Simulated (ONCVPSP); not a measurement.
## thallium (Tl): ONCV pseudisation with PBE, scalar-relativistic reference atom.

- Element: Tl (Z = 81)
- Generator: ONCVPSP 4.0.1
- Type: optimised norm-conserving Vanderbilt (ONCV)
- Functional: PBE
- Relativity: scalar-relativistic
- Frozen core: [Kr] 4d10 4f14
- Valence charge: 21
- Reference configuration: 5s2 5p6 5d10 6s2 6p1
- Partial waves: 5s+6s: rc 1.60 bohr, ncon 5, nbas 9, qcut 7.6 1/bohr, 2 projectors; 5p+6p: rc 1.65 bohr, ncon 3, nbas 7, qcut 9.6 1/bohr, 2 projectors; 5d: rc 2.10 bohr, ncon 3, nbas 8, qcut 6.3 1/bohr, 2 projectors, debl 1.9 Ha
- Local potential: polynomial inside 1.45 bohr (lpopt 5, dvloc0 0 Ha)
- Core correction: polynomial model core, fcfact 0.2

All-electron outer shells of the reference configuration (PBE, scalar-relativistic, ld1.x):

```
shell  level (eV)  outermost node (bohr)  outermost maximum (bohr)
   4d     -375.02                   0.19                      0.39
   5s     -131.00                   0.46                      0.80
   4f     -114.03                      –                      0.36
   5p      -76.10                   0.50                      0.91
   5d      -15.49                   0.53                      1.11
   6s       -9.55                   1.04                      2.08
   6p       -2.37                   1.23                      2.91
```

What the tests gave:

```json
{"Cutoffs needed": "24 Ha and 32 Ha (the cutoffs (Ha) at which the residual kinetic energy of the hardest occupied pseudo-wave falls to 1 and 0.1 mHa per electron)", "Ghost test": "no bound ghost flagged; GHOST(+) flags only above 600 eV", "Configuration tests": "1 of 4 tests not solved or not reliable", "rms error of d²Exc/dni dnj": "5.43 mHa without and 1.10 mHa with the model core"}
```

Generation and tests took about 3.6 s on one core of a shared server CPU.
